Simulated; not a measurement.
The silicon ion Si+, 13 electrons, occupied as [He] 2s2 2p5 3s2 3p1 4s1 (not the ground configuration).

Method: non-relativistic Kohn-Sham, exchange-only r2SCAN, spin-polarised, spherical densities, point nucleus; open shells are filled with parallel spins first; meta-GGA in the generalised Kohn-Sham scheme; computed with a radial shooting solver on a logarithmic mesh with Libxc functionals.

Energy parts (eV):
part                  energy
total              -7739.672
kinetic             7739.672
electron-nucleus  -18122.781
Hartree             3160.142
exchange            -516.704

Orbitals (lengths in bohr, moments of r in powers of bohr; r(max) is where P^2 peaks):
orbital  occ.  eigenvalue (eV)   <1/r>     <r>   r(max)
1s up       1        -1839.618   13.57  0.1116  0.07301
1s down     1        -1837.093   13.58  0.1115  0.07297
2s up       1        -179.0447   2.664  0.5503   0.4477
2s down     1        -174.5122   2.641  0.5537   0.4497
2p up       3        -135.0653   2.554  0.5113   0.3787
2p down     2        -129.7222   2.532  0.5168   0.3820
3s up       1         -27.3387  0.7452   1.829    1.590
3s down     1         -24.7317  0.7316   1.859    1.606
3p up       1         -18.0320  0.6541   2.058    1.735
3p down     0         -15.5434  0.6467   2.068    1.766
4s up       1          -6.7899  0.2568   4.990    4.559

The highest occupied level is 4s up at -6.790 eV. The configuration is held as typed, so some empty levels lie below it. Summed over all electrons, <r^2> = 42.86 bohr^2, which gives a Langevin (diamagnetic) susceptibility term of -33.9 x 10^-6 cm^3/mol. Virial ratio -V/T = 2.00000. The spin density at the nucleus is 1.000 e/bohr^3 (1s -1.472, 2s 1.303, 3s 0.294, 4s 0.876), a Fermi contact field of 52.4 T. The density falls to 0.001 e/bohr^3 at r = 4.82 bohr. The electron density at the nucleus is 1780 e/bohr^3. Spin moment in Bohr magnetons: 3.

Time and hardware: the calculation behind this took 0.13 s on one thread (processor not recorded).
